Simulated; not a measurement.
Reaction (substitution at a C–Br bond): `N=C=CBr` + NH₃ → `N=C=CN` + HBr

Computed with an electronic-structure code on PBE0-D4/def2-TZVP structures; ΔE is electronic, products minus reactants. CCSD(T)/CBS adds triple-zeta CCSD(T) − MP2 to the extrapolated MP2 energy (def2 sets, frozen cores). This one scheme is used for every species. Functionals use def2-TZVPP. For Br outer-core shells are correlated without core-valence functions, which leaves a few kJ/mol of doubt a bond. Scalar relativity is left out up to krypton. One conformer a species, not always the lowest.

CCSD(T)/CBS gives +3.7 kcal/mol.

Another level gave +2.8 kcal/mol. Which?
A. HF/def2-TZVPP
B. LDA (SPW92)/def2-TZVPP
C. MP2/def2-TZVPP
D. BHLYP-D4/def2-TZVPP

D. BHLYP-D4 2.8, MP2/def2-TZVPP 5.4, LDA (SPW92) 0.7, HF/def2-TZVPP 1.7 kcal/mol.

Largest T1 diagnostic among the species: 0.014.

In def2-TZVPP, CCSD(T) changes the Hartree–Fock value by +2.0 kcal/mol (the triples alone add +0.5 kcal/mol) and MP2 changes it by +3.7 kcal/mol. From BLYP to BHLYP (50 % exact exchange), in def2-TZVPP and without D4, ΔE moves by −0.9 kcal/mol.

CCSD(T)/CBS has its own doubt, a few kJ/mol and more with outer-core shells, so smaller differences from it don't rank the levels.

Wall times of runs on species here (2 to 8 atoms): PBE0-D4/def2-TZVPP single point (4 runs), 0.46 to 4.4 s each; PBE0-D4/def2-TZVP vibrational analysis (4 runs), 3.5 s to 2.4 min each. They ran on 2 threads of various AMD EPYC, Arm Neoverse and Intel Xeon processors. The hosts were shared with other jobs. The program was a development build.
